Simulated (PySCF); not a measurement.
# ZrF4(dme): 2 charge schemes on one density

Compound: ZrF4(dme), C4H10F4O2Zr (singlet state).
Structure used (PBE0-D3(BJ)/def2-SVP), in Å, numbered top down from 1:
```xyz
21
C4H10F4O2Zr angstrom
Zr    -1.3490   -1.3478   -0.0245
F     -0.9744   -0.9389    1.8442
F     -0.9126   -0.9452   -1.8804
O      1.0020   -0.9622    0.0061
C      1.7725   -1.4923   -1.0619
C      1.3110    0.3706    0.3886
C      0.3812    1.3299   -0.3260
O     -0.9660    1.0137   -0.0064
C     -1.5394    1.7591    1.0555
H      2.8367   -1.5007   -0.7782
H      1.6209   -0.9215   -1.9902
H      1.4299   -2.5221   -1.2192
H      1.1665    0.4221    1.4774
H      2.3654    0.5943    0.1595
H      0.6004    2.3744   -0.0518
H      0.4759    1.2249   -1.4166
H     -1.5440    2.8294    0.7951
H     -1.0031    1.5918    2.0019
H     -2.5727    1.4083    1.1673
F     -3.2387   -1.0321   -0.0140
F     -1.0491   -3.2396   -0.0560
```

Density: PBE0/pcSseg-1 (def2-TZVP on Zr) (PySCF); schemes: Mulliken and ESP-fitted. Geometry: PBE0-D3(BJ)/def2-SVP; no solvent, vibrations or thermal averaging. Atoms past krypton carry effective core potentials; spin–orbit coupling is left out.

**Question.** What partial charge does each atom carry?

**Answer.** In e:

```tsv
atom	environment	Mulliken	ESP-fitted
Zr1	zirconium bonded to 4 F and 2 O	+1.684	+1.642
F2	fluorine bonded to Zr	-0.488	-0.504
F3	fluorine bonded to Zr	-0.487	-0.504
O4	oxygen bonded to 2 C and Zr	-0.625	-0.227
C5	carbon bonded to O and 3 H	-0.050	-0.329
C6	carbon bonded to C, O and 2 H	+0.034	-0.086
C7	carbon bonded to C, O and 2 H	+0.036	-0.163
O8	oxygen bonded to 2 C and Zr	-0.623	-0.188
C9	carbon bonded to O and 3 H	-0.051	-0.384
H10	hydrogen on C5	+0.128	+0.157
H11	hydrogen on C5	+0.140	+0.167
H12	hydrogen on C5	+0.171	+0.181
H13	hydrogen on C6	+0.167	+0.149
H14	hydrogen on C6	+0.131	+0.132
H15	hydrogen on C7	+0.131	+0.147
H16	hydrogen on C7	+0.165	+0.165
H17	hydrogen on C9	+0.127	+0.168
H18	hydrogen on C9	+0.139	+0.184
H19	hydrogen on C9	+0.172	+0.192
F20	fluorine bonded to Zr	-0.450	-0.451
F21	fluorine bonded to Zr	-0.450	-0.449
```

Mean size of the charges over all atoms: ESP-fitted 0.313 e, Mulliken 0.307 e. Each set sums to the total charge, 0, to within 0.001 e. The ESP scheme is a least-squares fit of atom-centred charges to the potential on four shells outside the van der Waals surface, with the total charge fixed. The Mulliken scheme gives each basis function's population to the atom it is centred on and halves the overlap population of two atoms between them.

Lowest charge. The schemes don't all agree: Mulliken O4 (-0.625); ESP-fitted F2 and F3 (-0.504).

Highest charge. All schemes agree: Mulliken Zr1 (+1.684); ESP-fitted Zr1 (+1.642).

**Question.** How many electrons does the ESP-fitted scheme count on F3?

**Answer.** Z − q = 9 − (-0.504) = 9.504.

**Question.** Sum the charges by element, for elements with more than one atom.

**Answer.** 
| element | atoms | Mulliken | ESP-fitted |
| --- | --- | --- | --- |
| F | 4 | -1.875 | -1.908 |
| O | 2 | -1.248 | -0.415 |
| C | 4 | -0.031 | -0.962 |
| H | 10 | +1.470 | +1.642 |

Timing: the PBE0/pcSseg-1 Zr:def2-TZVP NMR shielding run behind this (21 atoms in its input) took 49 s (wall time) on 2 threads of AMD EPYC 7B13, with a peak memory of 2.2 GiB. The host was shared with other jobs.
